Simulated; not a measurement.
The numbers below are computed, except where a source is named.
Question: Coulomb parameter of the 4f shell of the ytterbium ion Yb2+ in the model configuration [Xe] 4f12.5 6s1.5, as a second difference U = [E(n + 0.5) + E(n - 0.5) - 2 E(n)] / (0.5)^2 with all orbitals relaxed. "Bare": the charge of the atom changes with n. "Screened": the 6s shell takes up the change at fixed total charge, which measures U(4f,4f) + U(6s,6s) - 2 U(4f,6s). Level of theory: scalar-relativistic Kohn-Sham, BLYP, spin-unpolarised, spherical densities, finite nucleus; Fermi nuclear charge, rms radius 5.3108 fm (a radial shooting solver on a logarithmic mesh with Libxc functionals). Estimate both.

Answer: U(bare) = 19.529 eV, U(screened by 6s) = 8.671 eV, against the Slater integral F0(4f,4f) = 35.383 eV with frozen orbitals.

Cost: 5 timed runs behind this needed 0.21 to 0.24 s of wall time each (median 0.23 s), on one thread (processor not recorded).
